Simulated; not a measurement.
`C[SiH](N)O[SiH3]` + `OC(S)O[SiH3]` → `C[SiH](O)O[SiH3]` + `NC(S)O[SiH3]`  (redistribution)

Isolated molecules relaxed with PBE0-D4/def2-TZVP; ΔE leaves out vibrations. CCSD(T)/CBS is the MP2 limit (def2-TZVPP, def2-QZVPP) plus CCSD(T) − MP2 in def2-TZVPP, frozen cores. Functionals use def2-TZVPP. One conformer a species, not always the lowest.

| level | ΔE (kJ/mol) |
| --- | --- |
| PBE-D4 | -53.5 |
| MP2/def2-TZVPP | -61.4 |

Problem. What does CCSD(T)/CBS give? (Best estimate.)

Solution. The program gave: -58.8 kJ/mol. The listed levels differ from it by 5.3, -2.6 kJ/mol.

Largest T1 diagnostic among the species: 0.012.

CCSD(T)/CBS has its own doubt, a few kJ/mol and more with outer-core shells, so smaller differences from it don't rank the levels.

Wall-clock time of a run on species here: PBE0-D4/def2-TZVP vibrational analysis, 2.9 min. It ran on 4 threads of virtual AMD Turin. Shared host; development build.
